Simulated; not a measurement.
B3LYP has the VWN-RPA correlation part, as in Gaussian. 

Species: adamantane-like cage (HSi)3(cyclopentylSi)O6 (charge 0, multiplicity 1).

Method: B3LYP-D3(BJ)/def2-SVP.

Input:
```yaml
crystal:
  periodic: [false, false, false]
  atoms:
    - { symbol: Si, position_ang: [-0.696863, -0.176444, -0.220683] }
    - { symbol: Si, position_ang: [-0.6129, -2.227925, -2.230461] }
    - { symbol: Si, position_ang: [-2.657748, -0.234087, -2.317195] }
    - { symbol: Si, position_ang: [-2.698448, -2.234501, -0.277437] }
    - { symbol: O, position_ang: [0.214807, -1.199199, -1.204463] }
    - { symbol: O, position_ang: [-1.694824, 0.664, -1.285268] }
    - { symbol: O, position_ang: [-1.733422, -1.203975, 0.619617] }
    - { symbol: O, position_ang: [-3.555882, -1.248011, -1.328313] }
    - { symbol: O, position_ang: [-1.645997, -3.109531, -1.246634] }
    - { symbol: O, position_ang: [-1.607864, -1.241033, -3.151662] }
    - { symbol: H, position_ang: [0.26722, -3.072344, -3.041517] }
    - { symbol: H, position_ang: [-3.487315, 0.589237, -3.199918] }
    - { symbol: H, position_ang: [-3.561585, -3.084519, 0.545802] }
    - { symbol: C, position_ang: [0.35726, 0.884543, 0.848026] }
    - { symbol: C, position_ang: [1.386254, 1.732014, 0.068931] }
    - { symbol: C, position_ang: [2.409282, 2.168767, 1.14197] }
    - { symbol: C, position_ang: [2.309331, 1.117806, 2.28332] }
    - { symbol: C, position_ang: [1.251724, 0.090595, 1.82418] }
    - { symbol: H, position_ang: [-0.307576, 1.554051, 1.42438] }
    - { symbol: H, position_ang: [1.877087, 1.099091, -0.689132] }
    - { symbol: H, position_ang: [0.92719, 2.577902, -0.46382] }
    - { symbol: H, position_ang: [2.154749, 3.170356, 1.522034] }
    - { symbol: H, position_ang: [3.425003, 2.239188, 0.724466] }
    - { symbol: H, position_ang: [1.982034, 1.600484, 3.217472] }
    - { symbol: H, position_ang: [3.275183, 0.63649, 2.498696] }
    - { symbol: H, position_ang: [0.686633, -0.354478, 2.656408] }
    - { symbol: H, position_ang: [1.736765, -0.73818, 1.2812] }
basis:
  gaussian: { orbitals: def2-svp }
hamiltonian:
  xc: b3lyp
  dispersion: d3bj
output:
  orbitals: { seedname: orb }
  forces: true
magnetization:
  spin_polarized: false
```

Output:

```
Functional definition: B3LYP
2774 factors; integrals over basis functions are off by at most 1.4e-3 eV
mean field evaluation 1: about -49137.2412 eV, gradient 1.3e2 eV
mean field evaluation 2: about -49101.9379 eV, gradient 1.8e2 eV
mean field evaluation 4: about -49166.6048 eV, gradient 4.2e0 eV
mean field evaluation 8: about -49166.8970 eV, gradient 7.7e-1 eV
mean field evaluation 16: about -49166.8987 eV, gradient 1.9e-4 eV
mean field -49166.89869502 eV, -1806.8502005209 hartree, gradient 1.7e-5 eV, S^2 0.000000; 0 other end points of the search recorded, 0 dependent functions left out
reference -49166.89908394 eV, -1806.8502148135 hartree; 73, 73 occupied and 213, 213 virtual orbitals, 2774 factors
Total energy: -49168.77274536 eV, -1806.9190706006 hartree
Atom 0 at    -0.696863    -0.176444    -0.220683 Å, force     0.003691     0.002492     0.002717 eV/Å
Atom 1 at    -0.612900    -2.227925    -2.230461 Å, force     0.003202     0.001837     0.002719 eV/Å
Atom 2 at    -2.657748    -0.234087    -2.317195 Å, force     0.000714     0.000282     0.000083 eV/Å
Atom 3 at    -2.698448    -2.234501    -0.277437 Å, force     0.000702     0.000320     0.000454 eV/Å
Atom 4 at     0.214807    -1.199199    -1.204463 Å, force    -0.001420    -0.002616    -0.001650 eV/Å
Atom 5 at    -1.694824     0.664000    -1.285268 Å, force    -0.001845    -0.001384    -0.000625 eV/Å
Atom 6 at    -1.733422    -1.203975     0.619617 Å, force    -0.002523    -0.000517    -0.001358 eV/Å
Atom 7 at    -3.555882    -1.248011    -1.328313 Å, force    -0.000043     0.000322    -0.000680 eV/Å
Atom 8 at    -1.645997    -3.109531    -1.246634 Å, force    -0.001716    -0.000687     0.000267 eV/Å
Atom 9 at    -1.607864    -1.241033    -3.151662 Å, force    -0.000980    -0.000058    -0.000805 eV/Å
Atom 10 at     0.267220    -3.072344    -3.041517 Å, force    -0.000052    -0.000254     0.000444 eV/Å
Atom 11 at    -3.487315     0.589237    -3.199918 Å, force     0.000715    -0.000070    -0.000099 eV/Å
Atom 12 at    -3.561585    -3.084519     0.545802 Å, force    -0.000357     0.000473    -0.000428 eV/Å
Atom 13 at     0.357260     0.884543     0.848026 Å, force    -0.002926    -0.000568    -0.000064 eV/Å
Atom 14 at     1.386254     1.732014     0.068931 Å, force    -0.003184    -0.001352    -0.002359 eV/Å
Atom 15 at     2.409282     2.168767     1.141970 Å, force     0.003076     0.001340     0.000732 eV/Å
Atom 16 at     2.309331     1.117806     2.283320 Å, force     0.001865    -0.000298     0.001082 eV/Å
Atom 17 at     1.251724     0.090595     1.824180 Å, force    -0.001450    -0.002934     0.000044 eV/Å
Atom 18 at    -0.307576     1.554051     1.424380 Å, force     0.001439    -0.000840     0.000449 eV/Å
Atom 19 at     1.877087     1.099091    -0.689132 Å, force     0.001515     0.001307     0.000514 eV/Å
Atom 20 at     0.927190     2.577902    -0.463820 Å, force    -0.001812     0.000525     0.001569 eV/Å
Atom 21 at     2.154749     3.170356     1.522034 Å, force     0.000528    -0.000089    -0.000578 eV/Å
Atom 22 at     3.425003     2.239188     0.724466 Å, force    -0.000719     0.000123    -0.000441 eV/Å
Atom 23 at     1.982034     1.600484     3.217472 Å, force     0.000056    -0.000476    -0.000451 eV/Å
Atom 24 at     3.275183     0.636490     2.498696 Å, force     0.000107     0.000191    -0.000127 eV/Å
Atom 25 at     0.686633    -0.354478     2.656408 Å, force    -0.000622     0.000757    -0.001465 eV/Å
Atom 26 at     1.736765    -0.738180     1.281200 Å, force     0.002039     0.002175     0.000054 eV/Å
Dipole moment:     0.188502     0.163047     0.166936 e Å
```
